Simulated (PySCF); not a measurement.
# [La(NCS)2]+ at several levels of theory

Computed with PySCF 2.14.0 (density fitting, no spin-orbit coupling) at the geometry relaxed with PBE0:

```xyz
7
[La(NCS)2]+ (singlet)
La    0.0000    0.0000   -1.3369
N     1.7776    0.0000   -0.0446
C     2.6832    0.0000    0.7729
S     3.8475    0.0000    1.8064
N    -1.7776    0.0000   -0.0446
C    -2.6832    0.0000    0.7729
S    -3.8475    0.0000    1.8064
```

| level | basis | state | HOMO (eV) | gap (eV) | charge on La1 (e) | population of f-type functions on La1 (polarisation alone where 4f lies in the core) | dipole about the centre of mass (D) | largest force component (eV/Å) |
| --- | --- | --- | --- | --- | --- | --- | --- | --- |
| PBE0 | La lcecp-1-SVP with ECP46, N def2-SVP, C def2-SVP, S def2-SVP | singlet | -10.82 | 4.08 | 1.53 | 0.07 | 7.90 | 0.02 |
| M06-L | the same | singlet | -10.01 | 3.17 | 1.61 | 0.06 | 8.23 | 0.44 |
| PBE0 | La lcecp-1-TZVP with ECP46, N def2-TZVP, C def2-TZVP, S def2-TZVP | singlet | -10.80 | 4.09 | 1.72 | 0.09 | 7.92 | 0.39 |

In the lcecp rows the 4f levels are missing from HOMO and gap, and the state counts the valence alone.

Charges are Mulliken's, which hang on the basis. The relaxation used the grid (50, 194), these runs (75, 302) or, all-electron (x2c bases, spin-free X2C Hamiltonian), (99, 590).

**Question.** What does PBE with La lcecp-1-SVP with ECP46, N def2-SVP, C def2-SVP, S def2-SVP give here?

**Answer.** state singlet, HOMO (eV) -9.79, gap (eV) 2.44, charge on La1 (e) 1.36, population of f-type functions on La1 (polarisation alone where 4f lies in the core) 0.07, dipole about the centre of mass (D) 6.96, largest force component (eV/Å) 0.73. Time: 8.6 s on 2 threads of Arm Neoverse V1 (shared host), from an already converged density.

In the first row's basis the gap widens with exact exchange: 2.4 to 3.2 eV for PBE, M06-L (none); 4.1 eV for PBE0 (a fixed share).
